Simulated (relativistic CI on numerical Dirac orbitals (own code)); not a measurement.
**Forbidden lines of Fm⁸³⁺**

Calculated at this level of theory: Dirac-Coulomb-Breit CI, separate exchange-only KLI orbitals for each configuration, model QED, unscaled Slater integrals (own radial code, finite nucleus).

CI space (outside the closed core [Ne]): 3s²3p⁵, 3s²3p⁴3d, 3s3p⁶, 3s3p⁵3d, 3s3p⁴3d², 3p⁶3d, 3s²3p³3d4p, 3s²3p⁴4s, 3s3p⁴3d4s, 3s²3p⁴4p, 3p⁶4s, 3s²3p⁴4d, 3p⁶4p, 3s²3p⁴4f, 3s3p⁵4s, 3s3p⁵4p, 3p⁵3d4p, 3s3p⁵4d, 3s3p⁵4f, 3s²3p⁴5s, 3s²3p³4s4p, 3s²3p⁴5p, 3s²3p⁴5d, 3s²3p⁴5f, 3s²3p⁴5g, 3s3p⁴4s², 3s3p⁵5s, 3s²3p⁴6s, 3s²3p³3d², 3s²3p²3d³, 3s3p³3d³, 3s²3p²3d²4s, 3s²3p²3d²4p, 3s²3p²3d²4d, 3p⁵3d², 3p⁴3d³, 3p⁴3d²4s, 3p⁴3d²4p, 3p⁴3d²4d, 3s²3p³3d4s, 3s3p³3d²4s, 3s²3p²3d4s², 3s²3p²3d4s4p, 3s²3p²3d4s4d, 3p⁵3d4s, 3p⁴3d4s², 3p⁴3d4s4p, 3p⁴3d4s4d, 3s²3p³4s², 3s3p³3d4s², 3s²3p²4s²4p, 3s²3p²4s²4d, 3s²3p³4p², 3s²3p²3d4p², 3s3p³3d4p², 3s²3p²4s4p², 3s²3p²4p³, 3s²3p²4p²4d. Double excitations out of closed p, d and f shells are left out; levels of such configurations are missing from the list, as are those of other unlisted configurations, and high levels can miss mixing partners. These lack a partner that the ground configuration has and come out too high: 3s²3p⁴4f, 3s3p⁵4p, 3s3p⁵4d, 3s3p⁵4f, 3s²3p⁴5s.

| λ vac (Å) | Lower | Upper | Type | A (s⁻¹) | E lower (Ry) | E upper (Ry) |
| --- | --- | --- | --- | --- | --- | --- |
| 5.5004 | 3s²3p³3d² ²G°7/2 [15] | 3s3p³3d³ ⁴D°7/2 [223] | E2 | 8.43e+09 | 53.843 | 219.515 |
| 5.5009 | 3s²3p³3d² ⁴G°9/2 [18] | 3s3p³3d³ ⁴H°13/2 [304] | E2 | 5.51e+09 | 76.117 | 241.776 |
| 5.5651 | 3s²3p³3d² ²H°11/2 [22] | 3s3p³3d³ ⁴H°13/2 [304] | E2 | 7.03e+09 | 78.029 | 241.776 |
| 7.7379 | 3s²3p⁴3d ²F7/2 [7] | 3s²3p⁴3d ²F7/2 [81] | M1 | 3.13e+09 | 49.177 | 166.943 |
| 7.7472 | 3s²3p⁴3d ⁴F9/2 [8] | 3s²3p⁴3d ²F7/2 [81] | M1 | 1.13e+10 | 49.317 | 166.943 |
| 7.8390 | 3s²3p⁴3d ²F7/2 [7] | 3s²3p⁴3d ²F5/2 [78] | M1 | 2.10e+10 | 49.177 | 165.425 |
| 7.8524 | 3s²3p⁴3d ²F7/2 [7] | 3s²3p⁴3d ²G9/2 [75] | M1 | 3.02e+09 | 49.177 | 165.226 |
| 7.8619 | 3s²3p⁴3d ⁴F9/2 [8] | 3s²3p⁴3d ²G9/2 [75] | M1 | 1.33e+10 | 49.317 | 165.226 |
| 7.8801 | 3s²3p⁵ ²P°3/2 [1] | 3s²3p⁵ ²P°1/2 [49] | M1 | 3.27e+10 | 0.000 | 115.642 |
| 7.8974 | 3s²3p⁴3d ⁴D5/2 [3] | 3s²3p⁴3d ²G7/2 [63] | M1 | 2.29e+09 | 26.477 | 141.866 |
| 7.9059 | 3s²3p⁴3d ²F7/2 [5] | 3s²3p⁴3d ²G7/2 [63] | M1 | 1.39e+10 | 26.601 | 141.866 |
| 7.9408 | 3s²3p⁴3d ²F7/2 [7] | 3s²3p⁴3d ⁴D7/2 [71] | M1 | 9.99e+09 | 49.177 | 163.934 |
| 7.9452 | 3s²3p⁴3d ⁴D5/2 [3] | 3s²3p⁴3d ⁴F3/2 [61] | M1 | 2.26e+10 | 26.477 | 141.171 |
| 7.9506 | 3s²3p⁴3d ⁴F9/2 [8] | 3s²3p⁴3d ⁴D7/2 [71] | M1 | 1.30e+10 | 49.317 | 163.934 |
| 7.9527 | 3s²3p⁴3d ²P1/2 [9] | 3s²3p⁴3d ²P3/2 [74] | M1 | 1.44e+10 | 50.421 | 165.007 |
| 7.9676 | 3s²3p⁴3d ²D5/2 [10] | 3s²3p⁴3d ²F7/2 [81] | M1 | 3.52e+09 | 52.571 | 166.943 |
| 7.9684 | 3s²3p³3d² ²H°11/2 [22] | 3s²3p³3d² ²I°13/2 [121] | M1 | 5.26e+09 | 78.029 | 192.389 |
| 8.0126 | 3s²3p³3d² ⁴G°11/2 [34] | 3s²3p³3d² ⁴H°13/2 [181] | M1 | 5.31e+09 | 100.817 | 214.546 |
| 8.0254 | 3s²3p⁴3d ²D5/2 [10] | 3s²3p⁴3d ²D5/2 [79] | M1 | 8.97e+09 | 52.571 | 166.119 |
| 8.0424 | 3s²3p³3d² ⁴F°7/2 [19] | 3s²3p³3d² ⁶F°5/2 [107] | M1 | 1.15e+10 | 76.694 | 190.002 |
| 8.0748 | 3s²3p⁴3d ²D5/2 [10] | 3s²3p⁴3d ²F5/2 [78] | M1 | 1.11e+10 | 52.571 | 165.425 |
| 8.0782 | 3s²3p⁴3d ²P3/2 [12] | 3s²3p⁴3d ²D5/2 [79] | M1 | 9.69e+09 | 53.314 | 166.119 |
| 8.0875 | 3s²3p³3d² ²H°11/2 [22] | 3s²3p³3d² ⁴H°11/2 [113] | M1 | 4.13e+09 | 78.029 | 190.705 |
| 8.1158 | 3s²3p⁴3d ²D3/2 [6] | 3s²3p⁴3d ⁴F3/2 [61] | M1 | 9.35e+09 | 28.887 | 141.171 |
| 8.1315 | 3s²3p³3d² ²D°5/2 [35] | 3s²3p³3d² ⁴D°7/2 [177] | M1 | 1.02e+10 | 101.909 | 213.976 |
| 8.1345 | 3s²3p³3d² ⁴D°3/2 [20] | 3s²3p³3d² ⁶F°5/2 [107] | M1 | 9.07e+09 | 77.977 | 190.002 |
| 8.1426 | 3s²3p³3d² ⁴G°11/2 [34] | 3s²3p³3d² ⁶F°11/2 [172] | M1 | 1.69e+10 | 100.817 | 212.730 |
| 8.1530 | 3s²3p³3d² ²F°7/2 [36] | 3s²3p³3d² ⁴D°7/2 [177] | M1 | 1.27e+10 | 102.206 | 213.976 |
| 8.2697 | 3s²3p⁴3d ²D5/2 [13] | 3s²3p⁴3d ⁴D7/2 [71] | M1 | 9.21e+09 | 53.741 | 163.934 |
| 8.2710 | 3s²3p³3d² ⁴F°9/2 [37] | 3s²3p³3d² ⁶F°11/2 [172] | M1 | 1.21e+10 | 102.554 | 212.730 |

Terms are leading LS components. Brackets give the number of a level in order of energy, since labels repeat. The list gives strong lines, with weight on those to low levels, among the lowest 400 of 10092 levels, so that lines to higher ones, which can be the strongest, are missing. Levels whose partners in the same complex of configurations lie outside the list can be far off, and so can their lines. Rates are taken at the computed energies, electric ones in the length gauge.

At this charge energies of transitions that change n are usually good to better than 1 %, and those within a shell (Δn = 0) to a few per cent.

LS names give the leading component of a level, which can be under half, so a name can repeat, a term be missing and a line seem to break the LS rules.

Time and hardware: the calculation behind this took 18 s on one thread of Intel Xeon Platinum 8259CL (Skylake/Cascade Lake). The host was shared, so the time is rough.
